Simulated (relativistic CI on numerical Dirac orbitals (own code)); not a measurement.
# What each ingredient does to the levels of Am3+

Base calculation: Dirac-Coulomb-Breit CI, KLI orbitals optimised for each configuration, QED by a radiative potential, valence Slater integrals scaled by 0.85, P86 correlation energy added to each configuration.

Configuration list (outside the closed core [Rn]): 5f⁶, 5f⁵7s, 5f⁵7p, 5f⁵8s. The list is cut by size and lacks configurations that can hold low levels.

Variants: (1) no correlation estimate; (2) valence Slater integrals scaled by 0.75; (3) QED terms removed; (4) only the first 3 configurations. Shifts of the energy above 5f⁶ ⁷F0, in cm⁻¹, for the lowest level and the first level of each name with at least 55 % of one term (blank where a level changes its place among those of its configuration and J or its character, or is not in the variant):

| Level | Base | Δ(1) | Δ(2) | Δ(3) | Δ(4) |
| --- | --- | --- | --- | --- | --- |
| 5f⁶ ⁷F0 | 0.0 | 0.0 | 0.0 | 0.0 | 0.0 |
| 5f⁶ ⁷F1 | 2420.3 | +1.1 | +463.0 | -23.8 | 0.0 |
| 5f⁶ ⁷F2 | 4901.2 | +1.9 | +688.6 | -40.8 | 0.0 |
| 5f⁶ ⁷F3 | 7139.9 | +2.3 | +747.7 | -51.8 | 0.0 |
| 5f⁶ ⁷F4 | 9117.0 | +2.5 | +711.3 | -58.7 | 0.0 |
| 5f⁶ ⁷F5 | 10795.8 | +2.3 | +589.9 | -61.9 | 0.0 |
| 5f⁶ ⁷F6 | 11980.8 | +1.8 | +268.5 | -57.8 | 0.0 |
| 5f⁶ ⁵D2 | 21566.1 | -3.1 | -697.8 | -59.4 | 0.0 |
| 5f⁶ ⁵L7 | 23396.7 | +0.9 | -1304.0 | -47.2 | 0.0 |
| 5f⁶ ⁵D3 | 25602.9 | -3.2 | -1157.4 | -61.8 | 0.0 |
| 5f⁶ ⁵L8 | 25905.6 | +1.5 | -1270.5 | -58.8 | 0.0 |
| 5f⁶ ⁵L10 | 27243.8 | +2.0 | -1584.9 | -54.6 | 0.0 |
| 5f⁶ ⁵L9 | 27494.0 | +1.9 | -1283.0 | -64.9 | 0.0 |
| 5f⁶ ⁵F1 | 31299.7 | -2.1 | -1829.1 | -59.5 | 0.0 |
| 5f⁶ ³P1 | 35900.3 | -8.4 | -2014.8 | -71.5 | 0.0 |
| 5f⁶ ³O11 | 37729.7 | +2.3 | -2272.8 | -71.0 | 0.0 |
| 5f⁶ ³O12 | 38906.8 | +2.7 | -2371.7 | -72.7 | 0.0 |
| 5f⁶ ⁵K9 | 39037.3 | -0.8 | -2277.0 | -76.2 | 0.0 |

For a near-neutral ion this model can misplace configurations by up to about 10,000 cm⁻¹ (more where the count of f electrons changes) and terms by 10 to 25 % of their spread. Rates follow the energies as ν³ (E1, M1) or ν⁵ (E2), so they and the lifetimes can be off by large factors. The fine structure of a lone outer electron comes out too small, for d and f at times inverted, and misplaced configurations move strength between like terms.

Ionisation energy from the two ground configurations alone: base 36.18 eV; no correlation estimate 34.7 eV; valence Slater integrals scaled by 0.75 36.1 eV; QED terms removed 36.15 eV. The NIST ASD value (semi-empirical) is 36.8 eV.

LS names give the leading component of a level, which can be under half, so a name can repeat, a term be missing and a line seem to break the LS rules.

Time and hardware: 5 timed runs behind this took 1.5 to 1.8 s of wall time each (median 1.7 s), on one thread (processor not recorded).
